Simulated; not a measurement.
Reactions of GeH5NOSi (`[NH2][Ge][O][SiH3]`).

Isolated molecules relaxed with PBE0-D4/def2-TZVP; ΔE leaves out vibrations. CCSD(T)/CBS adds triple-zeta CCSD(T) − MP2 to the extrapolated MP2 energy (def2 sets, frozen cores). This one scheme is used for every species, atoms too. Functionals use def2-TZVPP. No spin–orbit coupling; open shells (•) take unrestricted orbitals. Spin–orbit coupling would lower the free atoms: a little for O, Si; clearly for Ge. Elements past krypton have def2 core potentials. Bonds to Ge, Sn are less sure, by a few kJ/mol each and by 10 to 20 or more in all where they break to atoms, as the def2 sets lack core-valence functions. Scalar relativity is left out up to krypton. One conformer a species, not always the lowest.

```json
{"reaction": "`[NH2][Ge][O][SiH3]` → `[NH2][GeH]1[O][SiH2]1`", "B2PLYP (eV)": "1.61", "r2SCAN-D4 (eV)": "1.39", "MP2/CBS(def2) (eV)": "1.47"}
{"reaction": "`[NH2][Ge][O][SiH3]` → `[NH2][Ge][OH]` + `[SiH2]`", "B2PLYP (eV)": "3.53", "r2SCAN-D4 (eV)": "3.73", "MP2/CBS(def2) (eV)": "3.77"}
{"reaction": "`[NH2][Ge][O][SiH3]` + `NC([SiH3])S` → `NC([SiH3])S[SiH3]` + `[NH2][Ge][OH]`", "B2PLYP (eV)": "0.53", "r2SCAN-D4 (eV)": "0.41", "MP2/CBS(def2) (eV)": "0.47"}
{"reaction": "`[NH2][Ge][O][SiH3]` → Ge• + 5 H• + N• + O• + Si•", "B2PLYP (eV)": "30.91", "r2SCAN-D4 (eV)": "31.11", "MP2/CBS(def2) (eV)": "31.77"}
{"reaction": "`[NH2][Ge][O][SiH3]` + NH₃ → `[NH2][Ge][NH2]` + `O[SiH3]`", "B2PLYP (eV)": "0.49", "r2SCAN-D4 (eV)": "0.48", "MP2/CBS(def2) (eV)": "0.47"}
{"reaction": "`[NH2][Ge][O][SiH3]` + H₂S → `[NH2][Ge][SH]` + `O[SiH3]`", "B2PLYP (eV)": "0.03", "r2SCAN-D4 (eV)": "-0.03", "MP2/CBS(def2) (eV)": "-0.01"}
{"reaction": "`[NH2][Ge][O][SiH3]` + HCl → `[SiH3][O][Ge][Cl]` + NH₃", "B2PLYP (eV)": "-0.65", "r2SCAN-D4 (eV)": "-0.67", "MP2/CBS(def2) (eV)": "-0.65"}
{"reaction": "`[NH2][Ge][O][SiH3]` + `OB(F)F` → `FB(F)O[SiH3]` + `[NH2][Ge][OH]`", "B2PLYP (eV)": "0.20", "r2SCAN-D4 (eV)": "0.21", "MP2/CBS(def2) (eV)": "0.21"}
{"reaction": "`[NH2][Ge][O][SiH3]` + `[OH][Sn][F]` → `[F][Sn][O][SiH3]` + `[NH2][Ge][OH]`", "B2PLYP (eV)": "-0.06", "r2SCAN-D4 (eV)": "-0.04", "MP2/CBS(def2) (eV)": "-0.06"}
{"reaction": "`[NH2][Ge][O][SiH3]` + `CC(N)N` → `CC(N)N[SiH3]` + `[NH2][Ge][OH]`", "B2PLYP (eV)": "0.66", "r2SCAN-D4 (eV)": "0.62", "MP2/CBS(def2) (eV)": "0.64"}
```

(1) Give the CCSD(T)/CBS values in the same order. (An estimate is asked.)

Largest T1 diagnostic: 0.018, for `[OH][Sn][F]`.

Answers

(1) Computed: 1.52, 3.54, 0.49, 31.40, 0.48, 0.01, -0.64, 0.20, -0.06, 0.64 eV.

Wall times of runs on species here (2 to 15 atoms): PBE0-D4/def2-TZVPP single point (19 runs), 0.2 to 6.5 s each on 2 to 4 threads, plus one NVIDIA H100 GPU for one of the runs; r2SCAN-D4/def2-TZVPP single point (19 runs), 0.45 to 8 s each on 2 to 4 threads, plus one NVIDIA H100 GPU for one of the runs; CCSD(T)/def2-TZVPP single point (19 runs), 0.25 s to 18 min each on 2 to 4 threads, plus one NVIDIA H100 GPU for 2 of the runs; PBE0-D4/def2-TZVP relaxation (19 runs), 0.6 s to 1.8 min each on 2 to 4 threads, plus one NVIDIA H100 GPU for one of the runs; PBE0-D4/def2-TZVP vibrational analysis (15 runs), 0.9 s to 3.5 min each on 2 to 4 threads. They ran on various AMD EPYC, Arm Neoverse and Intel Xeon processors (where recorded). Some hosts and some GPUs were shared, and the program was a development build.
